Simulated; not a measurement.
All-electron atom: H I in 1s1.

All-electron calculation, scalar-relativistic Kohn-Sham, LDA (Slater exchange, Perdew-Zunger correlation), spin-polarised, spherical densities, point nucleus; open shells are filled with parallel spins first. Program: a radial shooting solver on a logarithmic mesh with Libxc functionals.

Energy parts (hartree):
| part | energy |
|---|---|
| total | -0.47886 |
| kinetic | 0.46674 |
| electron-nucleus | -0.96572 |
| Hartree | 0.29842 |
| exchange-correlation | -0.27829 |

Orbitals (lengths in bohr, moments of r in powers of bohr; r(max) is where P^2 peaks):
| orbital | occ. | eigenvalue (hartree) | <r^2> | r(max) | <r> |
|---|---|---|---|---|---|
| 1s up | 1 | -0.26916 | 3.386 | 1.016 | 1.581 |

The highest occupied level is 1s up at -7.324 eV. Summed over all electrons, <r^2> = 3.386 bohr^2, which gives a Langevin (diamagnetic) susceptibility term of -2.68 x 10^-6 cm^3/mol.

The run behind this took 0.02 s of wall time on one thread (processor not recorded).
